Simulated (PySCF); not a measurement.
1,3-dioxetane-2-carbaldehyde (C3H4O3), SMILES O=CC1OCO1. Atoms are numbered in the order given.

```xyz
10

O     -2.4185     0.0383     0.0000
C     -1.2966    -0.3938     0.0000
C     -0.0501     0.4880     0.0000
O      0.8515     0.1097     1.0318
C      1.7532    -0.2751     0.0000
O      0.8515     0.1097    -1.0318
H     -1.0591    -1.4932     0.0000
H     -0.3287     1.5619     0.0000
H      2.6915     0.3153     0.0000
H      1.9809    -1.3598     0.0000
```

Geometry optimised at r2SCAN-D4/def2-SVP. One conformer was computed; it need not be the lowest.

Level of theory: PBE/def2-TZVP (PySCF).

Symmetry labels are those of the subgroup Cs that the program uses (full group Cs).

List the valence orbital energies around the gap with their symmetry. (An estimate is asked for; the answer gives what the named calculation found.)


```json
[
 {"orbital": "HOMO−7", "symmetry": "A'", "energy (eV)": "-11.51"},
 {"orbital": "HOMO−6", "symmetry": "A'", "energy (eV)": "-11.02"},
 {"orbital": "HOMO−5", "symmetry": "A'", "energy (eV)": "-10.27"},
 {"orbital": "HOMO−4", "symmetry": "A\"", "energy (eV)": "-10.23"},
 {"orbital": "HOMO−3", "symmetry": "A\"", "energy (eV)": "-8.45"},
 {"orbital": "HOMO−2", "symmetry": "A\"", "energy (eV)": "-7.86"},
 {"orbital": "HOMO−1", "symmetry": "A'", "energy (eV)": "-7.10"},
 {"orbital": "HOMO", "symmetry": "A'", "energy (eV)": "-5.90"},
 {"orbital": "LUMO", "symmetry": "A\"", "energy (eV)": "-2.92"},
 {"orbital": "LUMO+1", "symmetry": "A\"", "energy (eV)": "0.20"},
 {"orbital": "LUMO+2", "symmetry": "A'", "energy (eV)": "0.60"},
 {"orbital": "LUMO+3", "symmetry": "A'", "energy (eV)": "1.10"}
]
```
